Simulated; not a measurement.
A run on C$_{4}$H$_{12}$S$_{4}$Ti (`C[S][Ti]([S]C)([S]C)[S]C`) with other settings.

```yaml
crystal:
  periodic: [false, false, false]
  atoms:
    - {symbol: C, position_ang: [-1.677841, -1.674202, 2.419333]}
    - {symbol: S, position_ang: [-0.163729, -0.610713, 2.225306]}
    - {symbol: Ti, position_ang: [-0.043694, 0.042467, -0.010970]}
    - {symbol: S, position_ang: [-1.236719, 1.824650, -0.498732]}
    - {symbol: C, position_ang: [-1.503373, 2.819701, 0.932187]}
    - {symbol: S, position_ang: [-0.815989, -1.611391, -1.279770]}
    - {symbol: C, position_ang: [0.741207, -2.670729, -1.627961]}
    - {symbol: S, position_ang: [2.172806, 0.459919, -0.271589]}
    - {symbol: C, position_ang: [2.344400, 1.710926, -1.496539]}
    - {symbol: H, position_ang: [-1.384243, -2.760506, 1.775665]}
    - {symbol: H, position_ang: [-2.563462, -1.246024, 1.884997]}
    - {symbol: H, position_ang: [-1.917594, -1.734109, 3.362244]}
    - {symbol: H, position_ang: [-0.609433, 2.923181, 1.376869]}
    - {symbol: H, position_ang: [-2.091138, 2.282085, 1.660660]}
    - {symbol: H, position_ang: [-1.858168, 3.686944, 0.646901]}
    - {symbol: H, position_ang: [1.283243, -2.980731, -0.718695]}
    - {symbol: H, position_ang: [1.571856, -2.183557, -2.298870]}
    - {symbol: H, position_ang: [0.558459, -3.739422, -1.991631]}
    - {symbol: H, position_ang: [1.585097, 1.317795, -2.638468]}
    - {symbol: H, position_ang: [1.852735, 2.529598, -1.310168]}
    - {symbol: H, position_ang: [3.321687, 1.861026, -2.028228]}
basis:
  gaussian: {orbitals: def2-TZVP, nuclear_model: gaussian}
hamiltonian: {xc: {name: r2SCAN50}, dispersion: d4, pseudopotentials: {relativity: scalar}}
scf: {lower_state_search: full}
output: {forces: true}
```

```sh
$ dft run in.yaml --threads 4 --pin off --events-out ev --progress --plain --max-ram 46080MiB --backend cuda --devices 0, --max-vram 37GiB
```

Shortened log:

```
Functional definition: r2SCAN50
3108 factors; their error is unknown
mean field evaluation 1: about -70992.9611 eV, gradient 5.9e1 eV
mean field evaluation 2: about -70979.2958 eV, gradient 1.1e2 eV
mean field evaluation 4: about -71000.6405 eV, gradient 1.2e1 eV
mean field evaluation 8: about -71000.9437 eV, gradient 5.2e-1 eV
mean field evaluation 16: about -71001.3870 eV, gradient 2.8e-3 eV
mean field evaluation 64: about -71001.3870 eV, gradient 5.4e-2 eV
mean field -71001.38696671 eV, -2609.2528445581 hartree, gradient 3.7e-5 eV, S^2 0.000000; 3 other end points of the search recorded, 0 dependent functions left out
reference -71001.38697754 eV, -2609.2528449561 hartree; 61, 61 occupied and 328, 328 virtual orbitals, 3108 factors
Total energy: -71001.67615362 eV, -2609.2634719808 hartree
Relativity: scalar
Atom 0 at    -1.677841    -1.674202     2.419333 Å, force     1.828199    -1.675154    -8.397841 eV/Å
Atom 1 at    -0.163729    -0.610713     2.225306 Å, force    -0.888781    -0.011427    -0.598130 eV/Å
Atom 2 at    -0.043694     0.042467    -0.010970 Å, force     0.742688    -0.568582     1.434227 eV/Å
Atom 3 at    -1.236719     1.824650    -0.498732 Å, force    -0.482869    -0.095356    -1.191358 eV/Å
Atom 4 at    -1.503373     2.819701     0.932187 Å, force    -0.433524    -4.551455     0.945819 eV/Å
Atom 5 at    -0.815989    -1.611391    -1.279770 Å, force     1.636891    -1.676990    -0.969602 eV/Å
Atom 6 at     0.741207    -2.670729    -1.627961 Å, force     1.708193    -0.968446    -0.468866 eV/Å
Atom 7 at     2.172806     0.459919    -0.271589 Å, force     0.344565    -0.262160     0.335654 eV/Å
Atom 8 at     2.344400     1.710926    -1.496539 Å, force     0.119884    -5.087289    -6.637426 eV/Å
Atom 9 at    -1.384243    -2.760506     1.775665 Å, force    -1.230087     3.348095     2.642792 eV/Å
Atom 10 at    -2.563462    -1.246024     1.884997 Å, force     1.136174    -0.350532     0.385627 eV/Å
Atom 11 at    -1.917594    -1.734109     3.362244 Å, force    -0.772385    -0.887242     4.987961 eV/Å
Atom 12 at    -0.609433     2.923181     1.376869 Å, force     3.065553     0.762439     1.511809 eV/Å
Atom 13 at    -2.091138     2.282085     1.660660 Å, force    -0.525717     0.238069    -0.196990 eV/Å
Atom 14 at    -1.858168     3.686944     0.646901 Å, force    -2.025029     4.141268    -1.196403 eV/Å
Atom 15 at     1.283243    -2.980731    -0.718695 Å, force    -0.542473     1.052818     0.021000 eV/Å
Atom 16 at     1.571856    -2.183557    -2.298870 Å, force    -2.324457    -0.702254     1.269606 eV/Å
Atom 17 at     0.558459    -3.739422    -1.991631 Å, force    -0.699754     2.042360    -0.171119 eV/Å
Atom 18 at     1.585097     1.317795    -2.638468 Å, force     2.357556     1.060657     3.456604 eV/Å
Atom 19 at     1.852735     2.529598    -1.310168 Å, force    -2.125579     4.545785     1.430529 eV/Å
Atom 20 at     3.321687     1.861026    -2.028228 Å, force    -0.889049    -0.354606     1.406107 eV/Å
Dipole moment:    -0.092404     0.123873    -0.004334 e Å
```

It took 8 s on 4 threads of an AMD EPYC 7R13 on a shared host and a share of an NVIDIA H100 80 GB, with 1.2 GiB of host memory at the peak.
